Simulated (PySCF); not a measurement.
Several structures and their simulated spectra, in scrambled order.

A. `Fc1cc(F)c(F)c(F)c1F`
B. SMILES C(=C)(C(=O)Cl)C(C)(C)C
C. `C=Cc1nnc(C)o1`
D. `InChI=1S/C7H11ClO/c1-5-2-7(5)4-9-3-6(7)8/h5-6H,2-4H2,1H3/t5-,6+,7-/m1/s1`

Spectrum 1. 1H NMR (400 MHz, computed): δ 6.78 (br s, 1H), 6.27 (br s, 1H), 1.25 (s, 9H). 13C{1H} NMR (computed): δ 179.9 (C), 165.1 (C), 137.3 (CH2), 39.6 (C), 30.3 (CH3).

Spectrum 2. 1H NMR (400 MHz, computed): δ 7.17 (m, 1H). 13C{1H} NMR (computed): δ 156.3 (C), 153.1 (C), 147.9 (C), 107.6 (CH).

Spectrum 3. 1H NMR (400 MHz, computed): δ 4.72 (m, 1H), 4.11 (m, 1H), 4.09 (m, 1H), 3.93 (m, 1H), 3.78 (m, 1H), 1.18 (d, 3H), 1.00 (m, 1H), 0.80 (m, 1H), 0.55 (m, 1H). 13C{1H} NMR (computed): δ 82.2 (CH2), 81.1 (CH2), 63.4 (CH), 34.5 (C), 25.8 (CH), 19.2 (CH2), 17.0 (CH3).

Spectrum 4. 1H NMR (400 MHz, computed): δ 7.11 (dd, J = 19.0, 12.7 Hz, 1H), 6.48 (d, J = 19.0 Hz, 1H), 5.93 (d, J = 12.7 Hz, 1H), 2.67 (s, 3H). 13C{1H} NMR (computed): δ 172.6 (C), 168.7 (C), 130.7 (CH), 128.4 (CH2), 13.7 (CH3).

PySCF 2.14.0 with density-fitted response routines calculation with NMR shieldings at PBE0/pcSseg-1/GIAO, coordinates at the GFN2-xTB level and couplings computed with B3LYP/pcJ-1 (spin–dipole term left out of most H,H and C,H couplings); gas phase, one conformer, relativity neglected, rapidly exchanging positions averaged.

Chemical shifts δ = σref − σ; 1H and 13C vs TMS, all at this level. Multiplet labels drop J under 1 Hz and among equivalent protons, and merge close values. Unscaled 3J(H,H) run several per cent high. Splittings of carbon signals by F and P are missing where no couplings were computed. Where no couplings were computed, multiplicities follow the n + 1 count of equivalent neighbours, and m marks all less simple cases (inequivalent or close neighbours, rings, F or P nearby). Shifts are as computed. Against solution values, carbons near 30 ppm lie about +3 ppm off and those near 130 ppm about +5 ppm; carbons on Cl a further +6 ppm. Of 1211 compounds with measured shifts, 218 miss one by over three times the rms of a fit or turn the order of signals round; such compounds aren't used in these exercises. Carbons bonded to Cl come out too deshielded.

Problem. Match each spectrum to its structure.

Solution. 1–B, 2–A, 3–D, 4–C.

- Spectrum 1 (B): 5 13C signals; δC 137.3 is a β carbon of a C=C–C=O unit; δC 39.6 is an allylic quaternary sp3 carbon.
- Spectrum 2 (A): 4 13C signals; δC 156.3 is an aromatic carbon bearing fluorine; δC 153.1 is an aromatic carbon bearing fluorine.
- Spectrum 3 (D): 7 13C signals; δC 82.2 is an sp3 CH2 bonded to O; δC 81.1 is an sp3 CH2 bonded to O.
- Spectrum 4 (C): 5 13C signals; δC 130.7 is an alkene CH; δC 128.4 is a terminal =CH2 carbon.

Wall-clock times: PBE0/pcSseg-1 NMR shielding (4 runs, 12 to 20 atoms), 36 s to 3.8 min each; B3LYP/pcJ-1 indirect spin-spin coupling (14 atoms), 52 s. They ran on one thread of Arm Neoverse V2 or Intel Xeon at 2.5 GHz (where recorded). Each time covers all that its run computed. Some hosts were shared with other jobs.
